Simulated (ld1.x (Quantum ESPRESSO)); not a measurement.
## Po: one change to a TM semilocal potential, before and after

Po, norm-conserving Troullier–Martins (semilocal form), made with ld1.x (Quantum ESPRESSO) 7.5 (PBEsol, non-relativistic). Core [Xe] 4f14, reference 5d10 6s2 6p3 (charge +1). Waves: 6s (bound): rc 1.75 bohr; 6p (bound): rc 2.45 bohr; 5d (bound): rc 1.10 bohr. Local part: the d channel. Core correction: none.

Change: scalar-relativistic.

Cutoffs: the cutoffs (Ry, on a coarse ladder) from which the occupation-weighted sum of valence levels, in a spherical-Bessel basis at the reference potential, stays within 10 and 1 mRy of its value at 400 Ry; they do not see the model core or the augmentation charge, which bear on the density cutoff. Errors are all-electron minus pseudo energies relative to the spin-unpolarised reference configuration.

Question: What does the change do?

Answer: The potential gets neither clearly harder nor softer (100 Ry and 160 Ry → 100 Ry and 140 Ry); the d channel sets the loose cutoff, while the largest relative change is in s, which becomes harder; of the 7 tests that both files solve, the error grows in 5 and shrinks in 0 by more than 15 % and 0.3 meV (median size 3.2 → 7.3 meV); neither file shows a bound ghost. A semilocal file is local in each channel, so a ghost entry of none says nothing of the separable form that plane-wave codes build from it.

```csv
quantity,base,changed
"cutoff, loose",100 Ry,100 Ry
"cutoff, tight",160 Ry,140 Ry
loose cutoff by channel (10 mRy a level),"s 21 Ry, p 10 Ry, d 50 Ry","s 25 Ry, p 10 Ry, d 50 Ry"
bound ghosts,none,none
"error for 5d10 6s2 6p4, meV [ΔE -9.33 → -9.25 eV]",+1.9,+5.9
"error for 5d10 6s2 6p2, meV [ΔE 16.97 → 17.05 eV]",+3.2,-6.7
"error for 5d10 6s2 6p1, meV [ΔE 42.23 → 42.62 eV]",+14,-16
"error for 5d10 6s0 6p6, meV [ΔE 5.84 → 14.06 eV]",-15,-21
"error for 5d10 6s1 6p4, meV [ΔE 8.00 → 12.19 eV]",-2.0,-4.5
"error for 5d10 6s2 6p4.3, meV [ΔE -10.77 → -10.64 eV]",+2.9,+7.3
"error for 5d9 6s2 6p5, meV [ΔE 24.45 → 20.06 eV]",-235,-200
s: phases at 2.65 bohr within 0.05 rad from the reference energy up to (Ry; the scan ends near 5),1.1,1.4
p: phases at 2.65 bohr within 0.05 rad from the reference energy up to (Ry; the scan ends near 5),2.6,2.5
d: phases at 2.65 bohr within 0.05 rad from the reference energy up to (Ry; the scan ends near 5),to the end of the scan,to the end of the scan
```

Of two timed runs behind this, the shorter took 2.5 s of wall time and the longer 2.9 s, on one thread (processor not recorded).
